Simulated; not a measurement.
Computed with an electronic-structure code on PBE0-D4/def2-TZVP structures; ΔE is electronic, products minus reactants. CCSD(T)/CBS adds triple-zeta CCSD(T) − MP2 to the extrapolated MP2 energy (def2 sets, frozen cores). DFT in def2-TZVPP. B3LYP here is the variant with VWN-RPA as its local correlation; programs differ in this. For Ge outer-core shells are correlated without core-valence functions, which leaves a few kJ/mol of doubt a bond. Scalar relativity is left out up to krypton. Each species was taken in one conformer, which may not be the lowest.

Reaction (formal exchange of groups at a Ge–Al bond): `C[O][GeH]([F])[AlH2]` + `CNC=N` → `C[NH][GeH]([F])[O]C` + `N=[CH][AlH2]`

`C[O][GeH]([F])[AlH2]`:

Z-matrix (Å, degrees):
```
C
O 1 1.411
H 1 1.095 2 111.4
H 1 1.098 2 111.9 3 -121.6
H 1 1.093 2 108.1 3 119.2
Ge 2 1.777 1 120.0 3 71.1
Al 6 2.498 2 103.1 1 179.3
F 6 1.757 2 106.3 1 -64.6
H 6 1.550 2 107.7 1 44.5
H 7 1.581 6 118.9 2 81.9
H 7 1.584 6 119.0 2 -97.0
```

`CNC=N`:

Cartesian coordinates in Å:
```
C 0.130 1.148 -0.202
N -0.568 0.084 0.463
C -0.235 -1.225 0.287
N 0.613 -1.730 -0.514
H -0.300 2.103 0.099
H 1.200 1.158 0.042
H 0.030 1.063 -1.288
H -1.154 0.312 1.245
H -0.810 -1.897 0.927
H 1.094 -1.016 -1.059
```

`C[NH][GeH]([F])[O]C`:

Cartesian coordinates in Å:
```
C 2.424 -0.820 -0.773
N 1.282 -0.711 0.112
Ge -0.229 0.126 -0.372
F -0.049 1.861 -0.517
O -1.332 -0.109 0.973
C -2.520 0.651 1.051
H 3.031 -1.689 -0.505
H 3.072 0.065 -0.772
H 2.083 -0.976 -1.800
H 1.524 -0.616 1.087
H -0.745 -0.322 -1.742
H -3.016 0.393 1.989
H -2.317 1.727 1.045
H -3.207 0.421 0.227
```

`N=[CH][AlH2]`:

Cartesian coordinates in Å:
```
N 1.367 -0.248 0.700
C 0.348 0.462 0.403
Al -0.983 -0.422 -0.766
H 2.022 0.253 1.310
H 0.247 1.489 0.793
H -0.688 -1.888 -1.279
H -2.313 0.353 -1.160
```

| level | ΔE (kJ/mol) | difference from CCSD(T)/CBS |
| --- | --- | --- |
| r2SCAN-D4 | 43.5 | 24.1 |
| B3LYP-D4 | 38.1 | 18.7 |
| PBE | 55.8 | 36.4 |
| B3LYP | 39.6 | 20.2 |
| HF/def2-TZVPP | 15.9 | -3.5 |
| CCSD/def2-TZVPP | 15.3 | -4.1 |
| CCSD(T)/def2-TZVPP | 16.7 | -2.7 |
| HF/def2-QZVPP | 15.5 | -3.9 |
| HF/CBS(def2) | 15.4 | -4.0 |
| CCSD/CBS(def2) | 18.0 | -1.4 |
| CCSD(T)/CBS | 19.4 | 0 |

Largest T1 diagnostic among the species: 0.013.

From PBE to PBE0 (25 % exact exchange), in def2-TZVPP and without D4, ΔE moves by −8.0 kJ/mol.

CCSD(T)/CBS has its own doubt, a few kJ/mol and more with outer-core shells, so smaller differences from it don't rank the levels.

Wall times of runs on species here (7 to 14 atoms): PBE0-D4/def2-TZVPP single point (4 runs), 1.4 to 2.9 s each on 2 to 4 threads, plus one NVIDIA H100 GPU for one of the runs; B3LYP-D4/def2-TZVPP single point (4 runs), 1.8 to 3.6 s each on 2 to 4 threads, plus one NVIDIA H100 GPU for one of the runs; PBE0-D4/def2-TZVP relaxation (4 runs), 10 to 55 s each on 2 to 4 threads, plus one NVIDIA H100 GPU for one of the runs; PBE0-D4/def2-TZVP vibrational analysis (3 runs), 42 s to 2.1 min each on 2 to 4 threads. They ran on various AMD EPYC, Arm Neoverse and Intel Xeon processors. The hosts and some GPUs were shared with other jobs. The program was a development build.
